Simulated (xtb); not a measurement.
xtb input:

```bash
xtb mol.xyz --gfn 1 --sp --chrg -1 --uhf 1
```
mol.xyz:
```
3

Cd     0.34110285     0.02362310     0.39285555
Cl     1.14225306     0.37527594    -1.98908894
Cl    -2.10536699    -0.44197646     0.87984973
```

Q: Which total energy does the run end on?

A: -9.65526 Eh (GFN1-xTB).
